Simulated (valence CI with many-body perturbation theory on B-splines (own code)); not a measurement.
Energy levels of Md69+

Calculated by configuration interaction combined with many-body perturbation theory (CI+MBPT): four valence electrons over a frozen Dirac-Fock core [Ar] 3d10, a basis of 11 s, 11 p, 9 d, 7 f, 5 g, 2 h, 1 i functions for each j, with the one-electron correlation potential Σ1, the two-electron term Σ2, the three-electron term Σ3, Breit, model QED; selected CI, second order for the rest (own B-spline code, finite nucleus).

No measured spectrum was set against this ion. As an estimate, large intervals hold to a few tenths of a per cent, small ones and those within an open d or f shell to about a per cent.

Levels 1 to 45 of 71, with energies above the lowest level, (4s^2 4p1/2^2) J=0. "Leading %" is the weight of the configuration and term that name the level; weights of strongly mixed levels are sums over their largest components and can fall short. In the jj column 3d3/2^4 stands for four electrons in 3d with j = 3/2. Lifetimes count E1, E2, E3, M1 and M2 decay at the calculated energies, and are blank where another channel may lead or the interval is too uncertain; long ones can be off by a factor of two.

| No. | Configuration | Term | J | E (× 10³ cm⁻¹) | Leading % | Leading jj | g | Lifetime |
| --- | --- | --- | --- | --- | --- | --- | --- | --- |
| 1 | 4s²4p² | ³P | 0 | 0.00 | 68 | 4s^2 4p1/2^2 (100 %) |  |  |
| 2 | 4s²4p² | ³P | 1 | 4165.7 | 100 | 4s^2 4p1/2 4p3/2 (100 %) | 1.491 | 1.26 ns |
| 3 | 4s²4p² | ¹D | 2 | 4216.8 | 66 | 4s^2 4p1/2 4p3/2 (100 %) | 1.158 | 8.31 ns |
| 4 | 4s4p³ | ³P° | 2 | 5583.4 | 48 | 4s 4p1/2^2 4p3/2 (99 %) | 1.507 | 14.0 ps |
| 5 | 4s4p³ | ³D° | 1 | 5760.0 | 30 | 4s 4p1/2^2 4p3/2 (94 %) | 1.114 | 172 fs |
| 6 | 4s²4p4d | ³F° | 2 | 6196.5 | 75 | 4s^2 4p1/2 4d3/2 (100 %) | 0.752 | 18.6 ps |
| 7 | 4s²4p4d | ³D° | 1 | 6442.4 | 48 | 4s^2 4p1/2 4d3/2 (94 %) | 0.842 | 50.3 fs |
| 8 | 4s²4p4d | ³P° | 2 | 7145.3 | 47 | 4s^2 4p1/2 4d5/2 (99 %) | 1.282 | 694 fs |
| 9 | 4s²4p4d | ³F° | 3 | 7160.7 | 48 | 4s^2 4p1/2 4d5/2 (99 %) | 1.103 | 876 fs |
| 10 | 4s4p²4d | ³D | 1 | 7630.2 | 47 | 4s 4p1/2^2 4d3/2 (100 %) | 0.466 | 6.41 ps |
| 11 | 4s4p²4d | ³D | 2 | 7682.3 | 30 | 4s 4p1/2^2 4d3/2 (99 %) | 1.111 | 6.34 ps |
| 12 | 4s²4p² | ³P | 2 | 8423.7 | 65 | 4s^2 4p3/2^2 (99 %) | 1.318 | 294 ps |
| 13 | 4s²4p² | ¹S | 0 | 8538.9 | 67 | 4s^2 4p3/2^2 (99 %) |  | 282 ps |
| 14 | 4s4p²4d | ³D | 3 | 8545.4 | 38 | 4s 4p1/2^2 4d5/2 (98 %) | 1.332 | 855 fs |
| 15 | 4s4p²4d | ³F | 2 | 8647.5 | 26 | 4s 4p1/2^2 4d5/2 (98 %) | 1.037 | 790 fs |
| 16 | 4s²4p4f | ³G | 3 | 9306.7 | 73 | 4s^2 4p1/2 4f5/2 (100 %) | 0.814 | 1.08 ps |
| 17 | 4s²4p4f | ³F | 2 | 9390.2 | 45 | 4s^2 4p1/2 4f5/2 (99 %) | 0.877 | 1.12 ps |
| 18 | 4s²4p4f | ³D | 3 | 9615.7 | 53 | 4s^2 4p1/2 4f7/2 (98 %) | 1.194 | 1.61 ps |
| 19 | 4s²4p4f | ³G | 4 | 9620.0 | 42 | 4s^2 4p1/2 4f7/2 (100 %) | 1.075 | 2.09 ps |
| 20 | 4s4p³ | ³D° | 2 | 9683.8 | 49 | 4s 4p1/2 4p3/2^2 (98 %) | 1.551 | 419 fs |
| 21 | 4s4p³ | ³D° | 3 | 9801.1 | 98 | 4s 4p1/2 4p3/2^2 (98 %) | 1.318 | 506 fs |
| 22 | 4s4p³ | ³P° | 0 | 9869.2 | 95 | 4s 4p1/2 4p3/2^2 (95 %) |  | 230 fs |
| 23 | 4s4p³ | ³P° | 1 | 9973.1 | 40 | 4s 4p1/2 4p3/2^2 (95 %) | 1.302 | 131 fs |
| 24 | 4s4p³ | ¹D° | 2 | 9983.0 | 70 | 4s 4p1/2 4p3/2^2 (92 %) | 1.084 | 97.6 fs |
| 25 | 4s4p³ | ³S° | 1 | 10004 | 33 | 4s 4p1/2 4p3/2^2 (99 %) | 1.333 | 76.8 fs |
| 26 | 4s²4p4d | ³D° | 2 | 10570 | 49 | 4s^2 4p3/2 4d3/2 (91 %) | 1.050 | 56.8 fs |
| 27 | 4s²4p4d | ³F° | 3 | 10586 | 50 | 4s^2 4p3/2 4d3/2 (98 %) | 1.072 | 86.2 fs |
| 28 | 4s²4p4d | ³P° | 0 | 10594 | 95 | 4s^2 4p3/2 4d3/2 (95 %) |  | 70.8 fs |
| 29 | 4s²4p4d | ³P° | 1 | 10595 | 53 | 4s^2 4p3/2 4d3/2 (95 %) | 1.089 | 67.0 fs |
| 30 | 4s4p²4f | ³F° | 2 | 10750 | 45 | 4s 4p1/2^2 4f5/2 (99 %) | 0.645 | 763 fs |
| 31 | 4s4p²4f | ³F° | 3 | 10769 | 30 | 4s 4p1/2^2 4f5/2 (98 %) | 1.054 | 998 fs |
| 32 | 4s4p²4f | ³F° | 4 | 11030 | 39 | 4s 4p1/2^2 4f7/2 (100 %) | 1.248 | 1.83 ps |
| 33 | 4s4p²4f | ³F° | 3 | 11078 | 25 | 4s 4p1/2^2 4f7/2 (98 %) | 1.011 | 1.61 ps |
| 34 | 4s²4p4d | ³F° | 4 | 11261 | 99 | 4s^2 4p3/2 4d5/2 (99 %) | 1.240 | 457 ps |
| 35 | 4s²4p4d | ³P° | 2 | 11333 | 43 | 4s^2 4p3/2 4d5/2 (98 %) | 1.219 | 1.12 ps |
| 36 | 4p⁴ | ³P | 2 | 11389 | 58 | 4p1/2^2 4p3/2^2 (87 %) | 1.304 | 120 fs |
| 37 | 4s²4p4d | ³D° | 3 | 11473 | 65 | 4s^2 4p3/2 4d5/2 (98 %) | 1.212 | 394 fs |
| 38 | 4p⁴ | ¹S | 0 | 11494 | 55 | 4p1/2^2 4p3/2^2 (84 %) |  | 123 fs |
| 39 | 4s²4p4d | ¹P° | 1 | 11518 | 62 | 4s^2 4p3/2 4d5/2 (98 %) | 1.071 | 598 fs |
| 40 | 4s4p²4d | ⁵D | 1 | 11679 | 49 | 4s 4p1/2 4p3/2 4d3/2 (100 %) | 1.110 | 3.27 ps |
| 41 | 4s4p²4d | ⁵D | 0 | 11680 | 78 | 4s 4p1/2 4p3/2 4d3/2 (93 %) |  | 957 fs |
| 42 | 4s4p²4d | ⁵F | 2 | 11686 | 43 | 4s 4p1/2 4p3/2 4d3/2 (94 %) | 1.069 | 531 fs |
| 43 | 4s4p²4d | ⁵F | 3 | 11722 | 41 | 4s 4p1/2 4p3/2 4d3/2 (98 %) | 1.118 | 2.26 ps |
| 44 | 4s4p²4d | ³G | 4 | 11830 | 33 | 4s 4p1/2 4p3/2 4d3/2 (97 %) | 1.144 | 8.98 ps |
| 45 | 4s4p²4d | ³F | 2 | 11919 | 62 | 4s 4p1/2 4p3/2 4d3/2 (95 %) | 0.925 | 127 fs |

The ionisation energy to 4s²4p ²P°1/2 of the next ion comes out as 5585.3 eV (NIST: 5580 ± 50 eV (theoretical)). All 71 levels together are meant to be complete up to 13283 × 10³ cm⁻¹.

Time and hardware: the calculation behind this needed 2.5 min (wall time) on one thread of Intel Xeon 6975P-C (Granite Rapids). The host was shared, so the time is rough.
